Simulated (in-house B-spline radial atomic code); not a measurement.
Ionisation energies along the 43-electron series, configuration [Kr] 4d7, as differences of self-consistent energies. Dirac energy differences include first-order Breit, QED and recoil terms. NIST's values go from ground level to ground level; the uncertainty of those that are theory runs from under 0.1 % in few-electron ions to several per cent in heavy many-electron ones. Computed with a radial B-spline atomic code at the basis-set limit: Dirac-Hartree-Fock, average of the configuration, finite nuclei.

```
  ion  configuration after  ionisation energy (eV)  IE/(q+1)² (eV)  Breit and QED recoil part (eV)  tabulated value (eV)    tabulated kind  computed minus tabulated (eV)
Ac46+             [Kr] 4d6                  2521.3          1.1414                         -1.7024                  2503  tabulated theory                             18
Th47+             [Kr] 4d6                       ?               ?                               ?                     ?  tabulated theory                              ?
Pa48+             [Kr] 4d6                  2716.2          1.1313                         -1.9064                  2696  tabulated theory                             20
 U49+             [Kr] 4d6                       ?               ?                               ?                     ?  tabulated theory                              ?
Np50+             [Kr] 4d6                       ?               ?                               ?                     ?  tabulated theory                              ?
Pu51+             [Kr] 4d6                  3021.9          1.1176                         -2.2411                  2997  tabulated theory                             25
Am52+             [Kr] 4d6                  3127.4          1.1133                         -2.3606                  3101  tabulated theory                             26
Cm53+             [Kr] 4d6                  3234.7          1.1093                         -2.4842                  3207  tabulated theory                             28
Bk54+             [Kr] 4d6                  3343.8          1.1054                         -2.6119                  3315  tabulated theory                             29
Cf55+             [Kr] 4d6                  3454.7          1.1016                         -2.7439                  3424  tabulated theory                             31
```

Fill in the row of Th47+.

ionisation energy (eV): 2617.9; IE/(q+1)² (eV): 1.1362; Breit and QED recoil part (eV): -1.8025; tabulated value (eV): 2598; computed minus tabulated (eV): 20.

Fill in the row of U49+.

ionisation energy (eV): 2816.3; IE/(q+1)² (eV): 1.1265; Breit and QED recoil part (eV): -2.0141; tabulated value (eV): 2794; computed minus tabulated (eV): 22.

Fill in the row of Np50+.

ionisation energy (eV): 2918.2; IE/(q+1)² (eV): 1.122; Breit and QED recoil part (eV): -2.1256; tabulated value (eV): 2894; computed minus tabulated (eV): 24.

Where a p, d or f electron is removed, the computed value is a mean over both j, so part of the spin-orbit splitting enters the gap to the tabulated one, beside averaging over terms, missing correlation and the tabulated value's own uncertainty.

Run times: 20 timed runs behind this needed 0.43 to 1.1 s of wall time each (median 0.63 s), on one thread (processor not recorded).
